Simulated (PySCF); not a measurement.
H7Si3, charge +1, singlet, at a GFN2-xTB geometry (a state made from the parent by changing its charge); M062X/def2-SVP in PySCF.

Here is a job for PySCF.
```python
from pyscf import gto, scf, dft

mol = gto.M(
    atom='''
Si    1.990211    0.488102   -0.275694
Si    0.029733   -0.831963   -0.187718
Si   -1.957022    0.312085    0.452843
H     3.427555    0.241644   -0.084158
H     2.003078    1.917550   -0.609494
H     0.090352   -1.378945   -1.557965
H     0.506348   -1.923927    0.684894
H    -3.047301   -0.656038    0.444103
H    -2.157227    1.388350   -0.516309
H    -1.703721    0.856233    1.786890
''',
    basis='def2-svp',
    charge=1,
    spin=0,
    verbose=4,
)

mf = dft.RKS(mol)
mf.xc = 'm062x'
mf.kernel()
```

Problem. Write the output that PySCF gives for this input, abridged.

Solution. 
```
PySCF version 2.14.0

[INPUT] verbose = 4
[INPUT] num. atoms = 10
[INPUT] num. electrons = 48
[INPUT] charge = 1
[INPUT] spin (= nelec alpha-beta = 2S) = 0
[INPUT] symmetry False subgroup None
[INPUT] Mole.unit = angstrom
[INPUT] Symbol           X                Y                Z      unit          X                Y                Z       unit  Magmom
[INPUT]  1 Si     1.990211000000   0.488102000000  -0.275694000000 AA    3.760953720097   0.922379100852  -0.520986154186 Bohr   0.0
[INPUT]  2 Si     0.029733000000  -0.831963000000  -0.187718000000 AA    0.056187226862  -1.572182215772  -0.354735608651 Bohr   0.0
[INPUT]  3 Si    -1.957022000000   0.312085000000   0.452843000000 AA   -3.698235599749   0.589755177585   0.855749247426 Bohr   0.0
[INPUT]  4 H      3.427555000000   0.241644000000  -0.084158000000 AA    6.477140226884   0.456640979644  -0.159035571191 Bohr   0.0
[INPUT]  5 H      2.003078000000   1.917550000000  -0.609494000000 AA    3.785268826142   3.623644330160  -1.151776734566 Bohr   0.0
[INPUT]  6 H      0.090352000000  -1.378945000000  -1.557965000000 AA    0.170740534807  -2.605828390838  -2.944127161658 Bohr   0.0
[INPUT]  7 H      0.506348000000  -1.923927000000   0.684894000000 AA    0.956859043721  -3.635695113656   1.294262084358 Bohr   0.0
[INPUT]  8 H     -3.047301000000  -0.656038000000   0.444103000000 AA   -5.758564309113  -1.239732147307   0.839233041098 Bohr   0.0
[INPUT]  9 H     -2.157227000000   1.388350000000  -0.516309000000 AA   -4.076568218517   2.623601265040  -0.975682605648 Bohr   0.0
[INPUT] 10 H     -1.703721000000   0.856233000000   1.786890000000 AA   -3.219566082670   1.618045868815   3.376732714724 Bohr   0.0

nuclear repulsion = 180.355602325104
number of shells = 45
number of NR pGTOs = 157
number of NR cGTOs = 89
basis = def2-svp
ecp = {}

******** <class 'pyscf.dft.rks.RKS'> ********
method = RKS
initial guess = minao
damping factor = 0
level_shift factor = 0
DIIS = <class 'pyscf.scf.diis.CDIIS'>
diis_start_cycle = 1
diis_space = 8
diis_damp = 0
SCF conv_tol = 1e-09
SCF conv_tol_grad = None
SCF max_cycles = 50
direct_scf = True
direct_scf_tol = 1e-13
XC library pyscf.dft.libxc version 7.1.2
    S. Lehtola, C. Steigemann, M. J. T. Oliveira, and M. A. L. Marques,  SoftwareX 7, 1–5 (2018)
XC functionals = m062x
    Y. Zhao and D. G. Truhlar,  Theor. Chem. Acc. 120, 215 (2008)
    Y. Zhao and D. G. Truhlar,  Theor. Chem. Acc. 120, 215 (2008)
radial grids:
    Treutler-Ahlrichs [JCP 102, 346 (1995); DOI:10.1063/1.469408] (M4) radial grids

becke partition: Becke, JCP 88, 2547 (1988); DOI:10.1063/1.454033
pruning grids: <function nwchem_prune>
grids dens level: 3
symmetrized grids: False
atomic radii adjust function: <function treutler_atomic_radii_adjust>
small_rho_cutoff = 0
Set gradient conv threshold to 3.16228e-05
Initial guess from minao.
tot grids = 126200
init E= -872.003105357356
  HOMO = -0.310239095182957  LUMO = -0.135214290864152  gap/eV = 4.76267
cycle= 1 E= -871.951683383622  delta_E= 0.0514  |g|= 0.305  |ddm|= 2.68
  HOMO = -0.558073861230143  LUMO = -0.367760544582511  gap/eV = 5.17869
cycle= 2 E= -871.988301791104  delta_E= -0.0366  |g|= 0.149  |ddm|= 0.791
  HOMO = -0.527313978682184  LUMO = -0.302141032883767  gap/eV = 6.12727
cycle= 3 E= -871.997737315993  delta_E= -0.00944  |g|= 0.0227  |ddm|= 0.282
  HOMO = -0.526831607566454  LUMO = -0.300315870242152  gap/eV = 6.16381
cycle= 4 E= -871.997968356025  delta_E= -0.000231  |g|= 0.00553  |ddm|= 0.0423
  HOMO = -0.527310841609197  LUMO = -0.300553138476281  gap/eV = 6.17039
cycle= 5 E= -871.997984172844  delta_E= -1.58e-05  |g|= 0.00103  |ddm|= 0.0108
  HOMO = -0.527393412202708  LUMO = -0.300837538664318  gap/eV = 6.16490
cycle= 6 E= -871.997984849173  delta_E= -6.76e-07  |g|= 0.000238  |ddm|= 0.00233
  HOMO = -0.527432915710892  LUMO = -0.300832876163175  gap/eV = 6.16610
cycle= 7 E= -871.997984902821  delta_E= -5.36e-08  |g|= 7.76e-05  |ddm|= 0.000705
  HOMO = -0.527426890809966  LUMO = -0.300833604607383  gap/eV = 6.16592
cycle= 8 E= -871.997984908933  delta_E= -6.11e-09  |g|= 1.68e-05  |ddm|= 0.000219
  HOMO = -0.52742726636748  LUMO = -0.300832323181011  gap/eV = 6.16596
cycle= 9 E= -871.997984909377  delta_E= -4.44e-10  |g|= 4.79e-06  |ddm|= 6.51e-05
  HOMO = -0.527426843430233  LUMO = -0.300832813780794  gap/eV = 6.16594
Extra cycle  E= -871.997984909409  delta_E= -3.18e-11  |g|= 1.97e-06  |ddm|= 1.31e-05
converged SCF energy = -871.997984909409
```
